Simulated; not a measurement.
A set of 12 reactions (ligand exchange), with CCSD(T)/CBS values in kJ/mol:

```
                                                                reaction      ΔE
                                         `CBC(C)N` + H–F → `CBF` + `CCN`  -148.8
                                   `B[TeH]` + `C[SeH]` → `B[Se]C` + H₂Te   -20.8
                                   `CC[SiH2]S` + NH₃ → `CC[SiH2]N` + H₂S    15.8
`[SiH3]C1BN1` + `[OH][GeH]([F])[F]` → `[F][GeH]([F])[O][SiH3]` + `B1CN1`  -102.4
                   `BC[SiH2]F` + `CS[SiH2]O` → `BO[SiH2]SC` + `C[SiH2]F`  -118.2
                             `C[O][GaH2]` + H₂Se → `[GaH2][SeH]` + CH₃OH   -51.2
   `[OH][SnH2][SiH2]Cl` + `O[SiH3]` → `[OH][SnH2][O][SiH3]` + `[SiH3]Cl`   -33.7
`N[SiH2][SiH](N)O` + `N[SiH](O)F` → `N[Si@H](F)O[Si@@H](N)O` + `N[SiH3]`  -156.0
    `[F][Sb]([F])[SiH3]` + `O[SiH2]S` → `[SiH3]O[SiH2]S` + `[F][SbH][F]`   -81.3
   `CC(S)N[SiH3]` + `O[SiH](F)[SeH]` → `F[SiH]([SeH])O[SiH3]` + `CC(N)S`   -46.7
              `[SiH3][SeH]` + `N[SiH](F)Br` → `F[SiH](Br)N[SiH3]` + H₂Se     6.2
                           `C#CSB[SiH2]C` + `BO` → `BO[SiH2]C` + `BSC#C`   -96.0
```

Isolated molecules relaxed with PBE0-D4/def2-TZVP; ΔE leaves out vibrations. CBS: MP2 limit from def2 TZ/QZ plus the TZ coupled-cluster correction, frozen cores. This one scheme is used for every species. Functionals use def2-TZVPP. B3LYP here is the variant with VWN-RPA as its local correlation; programs differ in this. Elements past krypton have def2 core potentials. For Br, Ga, Ge, Sb, Se, Sn, Te outer-core shells are correlated without core-valence functions, which leaves a few kJ/mol of doubt a bond. Scalar relativity is left out up to krypton. One conformer a species, not always the lowest.

Task: Give the mean, mean absolute and largest difference (level minus CCSD(T)/CBS, kJ/mol) for: PBE-D4, r2SCAN-D4, PBE0-D4, B3LYP-D4, ωB97M-V, r2SCAN, PBE0, HF/def2-TZVPP, SCS-MP2/def2-TZVPP, HF/def2-QZVPP, MP2/def2-QZVPP, SCS-MP2/def2-QZVPP, MP2/CBS(def2), CCSD/CBS(def2). (An estimate is asked.)

Result: the program gave:
```tsv
level	mean	mean absolute	largest
PBE-D4	11.9	12.5	29.8
r2SCAN-D4	2.1	4.0	-9.7
PBE0-D4	7.3	8.8	18.1
B3LYP-D4	-1.0	3.2	-10.6
ωB97M-V	-1.0	2.7	-7.2
r2SCAN	1.8	4.2	-12.0
PBE0	6.4	9.0	18.0
HF/def2-TZVPP	-17.5	17.8	-39.7
SCS-MP2/def2-TZVPP	-5.0	6.1	-14.3
HF/def2-QZVPP	-18.7	19.1	-42.0
MP2/def2-QZVPP	-0.8	2.0	-6.2
SCS-MP2/def2-QZVPP	-4.5	5.5	-11.7
MP2/CBS(def2)	0.3	2.1	-4.8
CCSD/CBS(def2)	-2.4	2.4	-6.7
```

The largest T1 diagnostic in the set is 0.015, for `B[TeH]` (customary mark 0.02).

CCSD(T)/CBS is a level of theory with its own doubt, and the functionals carry their triple-zeta basis error, so these figures describe this set and don't rank the functionals.

Wall-clock times of runs on species here (2 to 15 atoms): PBE-D4/def2-TZVPP single point (47 runs), 0.2 to 13 s each on 2 to 4 threads, plus one NVIDIA H100 GPU for one of the runs; B3LYP-D4/def2-TZVPP single point (47 runs), 0.25 to 9.5 s each on 2 to 4 threads, plus one NVIDIA H100 GPU for one of the runs; B97M-V/def2-TZVPP single point (41 runs), 0.45 to 18 s each on 2 to 4 threads; CCSD(T)/def2-QZVPP single point (16 runs), 0.75 s to 8.6 min each on 2 to 4 threads, plus one NVIDIA H100 GPU for 5 of the runs; MP2/def2-QZVPP single point (31 runs), 4.3 to 86 s each on 2 to 4 threads, plus one NVIDIA H100 GPU for one of the runs; PBE0-D4/def2-TZVP vibrational analysis (40 runs), 1.2 s to 4.9 min each on 2 to 4 threads. They ran on various AMD EPYC, Arm Neoverse and Intel Xeon processors (where recorded). Some hosts and some GPUs were shared, so the times are rough. The program was a development build.
